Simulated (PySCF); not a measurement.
**How methods differ on the ionisation energy of Mt¹⁰⁷⁺**

Mt¹⁰⁷⁺ 1s2 (1S) → Mt¹⁰⁸⁺ 1s1 (2S), as a difference of total energies. Computed with PySCF 2.14 in an even-tempered Gaussian basis (15 s from 470 bohr⁻², ratio 2.2; 7 p from 710 bohr⁻², ratio 2.4; 4 d from 2100 bohr⁻², ratio 2.4; 3 f from 3200 bohr⁻², ratio 2.4; 3 g from 4800 bohr⁻², ratio 2.4), with the spin-free X2C one-electron Hamiltonian (Gaussian nucleus). Correlated levels: nothing frozen; virtual orbitals above 40 to 60 times the deepest correlated orbital energy dropped. The calculations carry no spin-orbit coupling.

```
                 method  ionisation energy (eV)
                    UHF                197134.7
    MP2 (all electrons)                197138.7
SCS-MP2 (all electrons)                197139.5
   CCSD (all electrons)                197138.7
```

How much does correlation contribute at MP2 (all electrons)?

197138.7 − (197134.7) = 4.0 eV, measured against UHF.

For this ion Breit and QED terms and the two-electron picture change, all absent here, outweigh the differences among the correlated methods.

With two correlated electrons CCSD is exact in that space.

For comparison: 196392 ± 14 eV (theoretical estimate listed by NIST; NIST Atomic Spectra Database, ionization energies).
